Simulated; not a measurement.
Values are calculated unless marked as measured or tabulated.
All-electron atom: Ac VI in [Hg] 6p4.

Level of theory: scalar-relativistic Kohn-Sham, PBE, spin-polarised, spherical densities, finite nucleus; open shells are filled with parallel spins first (spin-orbit coupling, left out, can overturn this in heavy ions); Fermi nuclear charge, rms radius 5.6697 fm (a radial shooting solver on a logarithmic mesh with Libxc functionals).

Energy parts (eV):
| part | energy |
|---|---|
| total | -698961.88 |
| kinetic | 810502.09 |
| electron-nucleus | -1755355.89 |
| Hartree | 257949.51 |
| exchange-correlation | -12057.59 |

Orbitals (lengths in bohr, moments of r in powers of bohr; <r^-3> diverges for s and p1/2; r(max) is where P^2 peaks):
orbital,occ.,eigenvalue (eV),<1/r>,<r^4>,<r^-3>,r(max)
1s up,1,-107039.7,115.7,2.334e-07,-,0.008618
1s down,1,-107039.6,115.7,2.334e-07,-,0.008618
2s up,1,-19803.52,27.25,0.00003248,-,0.05080
2s down,1,-19803.48,27.25,0.00003248,-,0.05080
2p up,3,-16648.60,23.16,0.00002864,41300,0.04303
2p down,3,-16648.54,23.16,0.00002864,41300,0.04303
3s up,1,-4975.992,10.07,0.001149,-,0.1435
3s down,1,-4975.941,10.07,0.001149,-,0.1435
3p up,3,-4091.896,8.909,0.001339,9889,0.1455
3p down,3,-4091.839,8.909,0.001339,9889,0.1455
3d up,5,-3282.947,8.297,0.001031,1131,0.1188
3d down,5,-3282.893,8.297,0.001031,1131,0.1188
4s up,1,-1273.579,4.380,0.02372,-,0.3204
4s down,1,-1273.495,4.380,0.02372,-,0.3204
4p up,3,-984.2221,3.884,0.03251,2551,0.3408
4p down,3,-984.1341,3.884,0.03250,2551,0.3408
4d up,5,-678.8593,3.507,0.04153,263.8,0.3445
4d down,5,-678.7617,3.507,0.04152,263.9,0.3445
4f up,7,-350.3510,3.155,0.05174,57.71,0.3020
4f down,7,-350.2467,3.155,0.05171,57.72,0.3020
5s up,1,-311.6332,1.944,0.4559,-,0.6739
5s down,1,-311.4090,1.943,0.4555,-,0.6740
5p up,3,-224.1886,1.681,0.7531,572.6,0.7481
5p down,3,-223.9674,1.682,0.7495,572.7,0.7483
5d up,5,-128.9155,1.377,1.637,46.93,0.8555
5d down,5,-128.5371,1.381,1.605,47.21,0.8551
6s up,1,-87.4258,0.8455,9.895,-,1.446
6s down,1,-85.7498,0.8517,9.808,-,1.437
6p up,3,-65.0514,0.7075,19.09,107.8,1.690
6p down,1,-63.1643,0.7074,19.46,108.2,1.684

The highest occupied level is 6p down at -63.164 eV. Spin moment in Bohr magnetons: 2. The electron density at the nucleus is 5.31e+06 e/bohr^3 (large components only). The spin density at the nucleus is -21.58 e/bohr^3 (1s -2.51, 2s 0.82, 3s 0.90, 4s 0.50, 5s 1.72, 6s -23.01). The density falls to 0.001 e/bohr^3 at r = 3.38 bohr.

Cost: the run behind this took 0.28 s on one thread (processor not recorded).
